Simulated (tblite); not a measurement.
Computed with GFN2-xTB (tblite): harmonic, unscaled wavenumbers at the GFN2-xTB geometry, gas phase. Errors from tens to a few hundred cm⁻¹ against measured bands are possible. Modes of hydrogen on silicon can be 10 to 20 % off. One conformer each. Thermal functions are those of the rigid rotor and harmonic oscillator, without mixing of conformers.

Question: Order these by their ideal-gas entropy at 298.15 K and 1 bar, highest first (cal/(mol K)).
A. `C1[C@@H](CF)[Si@H](CCC=1)Cl`
B. `O=C([O-])OCCC(F)(F)F`
C. `C=C[Si@@H]1NCC[C@H]1C(F)F`
D. `CC1=C[SiH2][C@@H]1C[C@H](F)Cl`
E. `C=C/C(C)=N\[C@@H]([SiH3])C(F)F`
F. `CCC[SiH-]C`
G. `[Si@H]1(C=C)[C@@H](C(F)F)CCN1`

Answer: E (114.3), C (109.1), G (107.8), D (104.8), A (101.7), B (100.6), F (85.9).

```csv
SMILES,atoms,mass (u),symmetry number,modes under 300 cm⁻¹,ZPE (kcal/mol),S translation (cal/(mol K)),S rotation,S vibration,S,Cp
C=C/C(C)=N\[C@@H]([SiH3])C(F)F,21,163.06,1,9,95.9,41.2,30.7,42.4,114.3,47.8
C=C[Si@@H]1NCC[C@H]1C(F)F,21,163.06,1,9,100.9,41.2,30.3,37.6,109.1,44.3
C=C[Si@@H]1NCC[C@@H]1C(F)F,21,163.06,1,8,101.1,41.2,30.2,36.4,107.8,44.1
CC1=C[SiH2][C@@H]1C[C@H](F)Cl,19,164.02,1,8,87.8,41.2,30.6,33.0,104.8,41.9
FC[C@@H]1C=CCC[Si@@H]1Cl,19,164.02,1,8,91.1,41.2,30.2,30.3,101.7,39.3
O=C([O-])OCCC(F)(F)F,14,157.01,1,6,52.6,41.1,30.0,29.4,100.6,35.8
CCC[SiH-]C,16,87.06,1,6,85.2,39.3,26.9,19.7,85.9,29.3
```

Entropies and Cp are for 298.15 K and 1 bar.

Time and hardware: 6 of the runs behind this (GFN2-xTB harmonic vibrations; inputs of 14 to 21 atoms) needed 0.32 to 3.2 s of wall time each (median 1.1 s), on one thread of various Arm Neoverse and Intel Xeon processors. The hosts were shared, so the times are rough.
